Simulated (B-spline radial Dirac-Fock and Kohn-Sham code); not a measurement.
## Compton profile of Ra⁶⁵⁺

System: the Ra⁶⁵⁺ ion, configuration 1s2 2s2 2p6 3s2 3p6 3d5.

Input of the calculation (task.json; shells as n, l, electrons):

```json
{"items": [{
  "Z": 88,
  "q": 65,
  "cfg": [[1, 0, 2], [2, 0, 2], [2, 1, 6], [3, 0, 2], [3, 1, 6], [3, 2, 5]],
  "A": 226,
  "rrms": 5.7211,
  "do": ["scatter"],
  "s": [0.0, 0.05, 0.1, 0.15, 0.2, 0.25, 0.3, 0.35, 0.4, 0.45, 0.5, 0.6, 0.7, 0.8, 0.9, 1.0, 1.1, 1.2, 1.4, 1.6, 1.8, 2.0, 2.5, 3.0, 3.5, 4.0, 5.0, 6.0],
  "pz": [0, 0.1, 0.2, 0.3, 0.4, 0.5, 0.6, 0.8, 1.0, 1.2, 1.4, 1.6, 1.8, 2.0, 2.5, 3.0, 4.0, 5.0, 7.0, 10.0, 15.0, 20.0, 30.0, 40.0, 60.0, 100.0],
  "hv_scatter": [1000, 2000, 5000, 8047.8, 17479.3, 20000, 50000, 1000000]
}]}
```

Launch: `python xray_run.py task.json out`

Method: the impulse approximation on configuration-average Dirac-Fock orbitals. Computed with an atomic code on a B-spline grid. pz is in atomic units of momentum; subshell profiles are per electron, for a selection of subshells; open shells are spread over both j values by their weights.

```tsv
pz	J total	J 2p1/2	J 3p3/2	J 3d3/2	J 3d5/2
0	0.6198	0.0136	0.0373	0.0240	0.0247
0.8	0.6184	0.0136	0.0373	0.0240	0.0247
1	0.6177	0.0136	0.0373	0.0240	0.0247
1.2	0.6167	0.0136	0.0373	0.0240	0.0247
1.4	0.6156	0.0136	0.0373	0.0240	0.0247
1.6	0.6143	0.0136	0.0373	0.0240	0.0247
1.8	0.6128	0.0136	0.0373	0.0240	0.0247
2	0.6112	0.0136	0.0373	0.0240	0.0247
2.5	0.6063	0.0136	0.0372	0.0240	0.0247
3	0.6003	0.0136	0.0371	0.0240	0.0247
4	0.5852	0.0136	0.0366	0.0240	0.0247
5	0.5660	0.0136	0.0356	0.0240	0.0246
7	0.5169	0.0136	0.0322	0.0238	0.0244
10	0.4267	0.0134	0.0236	0.0226	0.0231
15	0.2830	0.0127	0.00922	0.0177	0.0177
20	0.1863	0.0114	0.00298	0.0112	0.0109
30	0.09071	0.00777	0.00183	0.00312	0.00283
40	0.04813	0.00460	0.00131	0.000777	0.000657
60	0.01688	0.00141	0.000328	6.23e-05	4.59e-05
100	0.003962	0.000172	2.19e-05	1.50e-06	< 1e-6
```

J(0) = 0.6198. The 3p3/2 subshell gives the largest part, 24 %.

Mean momentum ⟨p⟩ by subshell (a.u.): 1s1/2 102, 2s1/2 36.7, 2p1/2 47.7, 2p3/2 39.5, 3s1/2 19.3, 3p1/2 22.9, 3p3/2 20.5, 3d3/2 24.5, 3d5/2 23.7.
